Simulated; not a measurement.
Results of a calculation; reference values are marked as such.
Db+, configuration [Rn] 5f14 6d2 7s2. Level of theory: scalar-relativistic Kohn-Sham, exchange-only r2SCAN, spin-polarised, spherical densities, finite nucleus; open shells are filled with parallel spins first (spin-orbit coupling, left out, can overturn this in heavy ions); meta-GGA in the generalised Kohn-Sham scheme; Fermi nuclear charge, rms radius 5.96 fm (estimated from 0.836 A^(1/3) + 0.57 fm) (a radial shooting solver on a logarithmic mesh with Libxc functionals).

Normalised radial functions P(r) = r R(r), r in bohr:

r	6p down	7s up
0.001438	0.0071	0.0460
0.001965	0.0115	0.0519
0.002706	0.0185	0.0566
0.003697	0.0293	0.0583
0.00505	0.0457	0.0549
0.006955	0.0702	0.0433
0.009502	0.1028	0.0216
0.01309	0.1434	-0.0117
0.01788	0.1813	-0.0498
0.02442	0.1978	-0.0794
0.03363	0.1598	-0.0774
0.04595	0.0417	-0.0250
0.06327	-0.1418	0.0654
0.08644	-0.2658	0.1172
0.1181	-0.1682	0.0483
0.1626	0.1666	-0.1110
0.2222	0.3711	-0.1443
0.306	0.0634	0.0636
0.418	-0.4550	0.2247
0.5711	-0.4141	0.0293
0.7864	0.3210	-0.3010
1.074	0.9353	-0.2630
1.48	0.9225	0.1703
2.021	0.5245	0.5837
2.761	0.1837	0.6786
3.803	0.0396	0.4588
5.195	0.0048	0.1867
7.154	0.0002	0.0398
9.774	0.0000	0.0042

6p down: eigenvalue -44.888 eV, 4 radial nodes at r = 0.0497, 0.141, 0.317, 0.696 bohr, <r> = 1.40 bohr, 90 % of the charge inside 2.02 bohr. 7s up: eigenvalue -13.292 eV, 6 radial nodes at r = 0.0118, 0.0505, 0.131, 0.283, 0.586, 1.33 bohr, <r> = 2.90 bohr, 90 % of the charge inside 4.18 bohr.

The calculation behind this took 0.45 s of wall time on one thread (processor not recorded).
